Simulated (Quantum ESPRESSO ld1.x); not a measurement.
The numbers below are computed, except where a source is named.
The aim is neutral nobelium in [Rn] 5f14 7s2. This ld1.x (Quantum ESPRESSO 7.5) run was made with `OMP_NUM_THREADS=1 ld1.x < ld1.in > ld1.out`. Can the result be used? Name any fault.

```
 &input
    zed=102.0,
    iswitch=1,
    rel=1,
    dft='PBE',
    config='[Rn] 5f14 7s2 1p1',
    prefix='ld1',
    max_out_wfc=37,
    file_charge='ld1.rho',
 /
```

Output (excerpt):

```
     Program LD1 v.7.5 starts

 %%%%%%%%%%%%%%%%%%%%%%%%%%%%%%%%%%%%%%%%%%%%%%%%%%%%%%%%%%%%%%%%%%%%%%%%%%%%%%
     Error in routine el_config (18):
     main/angular quantum number mismatch
 %%%%%%%%%%%%%%%%%%%%%%%%%%%%%%%%%%%%%%%%%%%%%%%%%%%%%%%%%%%%%%%%%%%%%%%%%%%%%%

     stopping ...
```

Answer. No (refused). The line at issue: config='[Rn] 5f14 7s2 1p1'. The program stops in el_config with "main/angular quantum number mismatch": l must be smaller than n. The sound input gives -36592.496 hartree.
